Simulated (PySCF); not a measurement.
Worked example: chemical shift, span and skew from a shielding tensor

Ga(H)2(F)(OH2) (FGaH4O), SMILES O.[GaH2][F] (of its parts, which are bonded in the computed structure), neutral, multiplicity 1. Atoms are numbered in the order given.

```xyz
7

Ga     0.3561    -0.4289    -0.0501
H      0.6090    -1.2289     1.2703
H      1.2515    -0.2025    -1.3221
F     -1.4307    -0.2269    -0.4170
O      0.0539     1.6230     0.6246
H     -0.8918     1.5187     0.3586
H      0.4360     2.2674     0.0016
```

Geometry: PBE-D3(BJ)/def2-TZVP.

GIAO shieldings from PBE0/pcSseg-1 (PySCF), non-relativistic, no solvent. The symmetric part of the tensor of F4 has the principal values 202.6, 367.4, 463.8 ppm. The same nucleus in CFCl3 has σ = 167.2 ppm at this level (PySCF, at its B3LYP-D3(BJ)/def2-TZVP geometry).

Work out the isotropic shielding, the ¹⁹F shift against CFCl3, the span and the skew.


σ(iso) = (σ11 + σ22 + σ33)/3 = 344.6 ppm. δ = σ(ref) − σ(iso) = 167.2 − (344.6) = -177.4 ppm.
Span Ω = σ33 − σ11 = 261.2 ppm. Skew κ = 3(σ(iso) − σ22)/Ω = -0.26. Tumbling in solution averages the tensor to δ; in a static solid the shielding alone would spread this spin-1/2 line over Ω.
